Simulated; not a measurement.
Md II, 100 electrons, occupied as [Rn] 5f13 7p1 (not the ground configuration). Calculated with a radial shooting solver on a logarithmic mesh with Libxc functionals: Dirac Kohn-Sham, BLYP, spin-unpolarised, spherical densities, point nucleus; open shells are shared between the two j in proportion to 2j + 1.

Spin-orbit splittings of the eigenvalues, e(l+1/2) - e(l-1/2), with zeta = 2 splitting/(2l+1) and mean radii in bohr:

shell  occ.  splitting (eV)  zeta (eV)  <r> j=l-1/2  <r> j=l+1/2
2p        6            6172       4114      0.03875      0.05031
3p        6            1457      971.2       0.1188       0.1394
3d       10           277.0      110.8       0.1196       0.1255
4p        6           397.3      264.8       0.2712       0.3104
4d       10           69.93      27.97       0.3037       0.3149
4f       14           19.54      5.583       0.2971       0.3024
5p        6           103.9      69.25       0.5723       0.6546
5d       10           15.26      6.102       0.7141       0.7422
5f       13           2.145     0.6129        1.065        1.110
6p        6           15.61      10.41        1.373        1.665
7p        1           1.302     0.8679        4.204        4.946

Cost: the run behind this took 0.24 s (wall time) on one thread (processor not recorded).
